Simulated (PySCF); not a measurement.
C5H13BFP.
Structure used (PBE0-D3(BJ)/def2-SVP), in Å, numbered top down from 1:
```
atom  x, y, z in Å
B1     2.074    0.786   -1.359
P2     1.177    0.424    0.286
C3     1.417   -1.271    0.979
C4     0.031   -1.749    1.388
F5    -0.263   -1.234    2.638
C6    -0.959   -1.182    0.388
C7    -0.685    0.322    0.271
C8    -1.333    0.997   -0.926
H9     1.737    1.914   -1.688
H10    1.655   -0.097   -2.100
H11    3.264    0.676   -1.100
H12    1.464    1.291    1.370
H13    1.822   -1.896    0.168
H14    2.123   -1.297    1.820
H15   -0.021   -2.849    1.463
H16   -1.997   -1.382    0.698
H17   -0.803   -1.675   -0.586
H18   -1.022    0.797    1.206
H19   -1.112    2.073   -0.952
H20   -0.972    0.564   -1.870
H21   -2.427    0.877   -0.885
```

The closed-shell ground state was solved at several levels (PySCF, density fitting, gas phase, non-relativistic).

```json
{"level": "B97-2/pcSseg-1", "basis functions": "208", "HOMO (eV)": "-7.91", "LUMO (eV)": "0.35", "gap (eV)": "8.26", "dipole (D)": "3.95"}
{"level": "PBE0/pcSseg-1", "basis functions": "208", "HOMO (eV)": "-8.16", "LUMO (eV)": "0.36", "gap (eV)": "8.52", "dipole (D)": "3.95"}
```

Problem. Estimate the row for wB97X-D/def2-SVPD, a basis of 271 functions; the other rows only guide the guess.

Solution. HOMO -10.02 eV, LUMO 1.87 eV, gap 11.89 eV, dipole 3.88 D.

Problem. Over all these levels, which gives the widest orbital gap and which the narrowest?

Solution. wB97X-D/def2-SVPD (range-separated hybrid) has the widest, 11.89 eV, and B97-2/pcSseg-1 (global hybrid, 21 % exact exchange) the narrowest, 8.26 eV. Functional and basis both differ between the two, so the spread mixes both effects.

Problem. How far do the dipole and the HOMO energy spread over the levels?

Solution. The dipole runs from 3.88 to 3.95 D (mean 3.93 D) and the HOMO from -10.02 to -7.91 eV.

One conformer stands for the species.

Wall times with 21 atoms in the input: B97-2/pcSseg-1 NMR shielding, 32 s; PBE0/pcSseg-1 NMR shielding, 37 s; TDDFT wB97X-D/def2-SVPD, 8.8 min. They ran on one thread of Arm Neoverse V1. The times give a sense of scale, and aren't a controlled comparison. The hosts were shared with other jobs, which can slow a run.
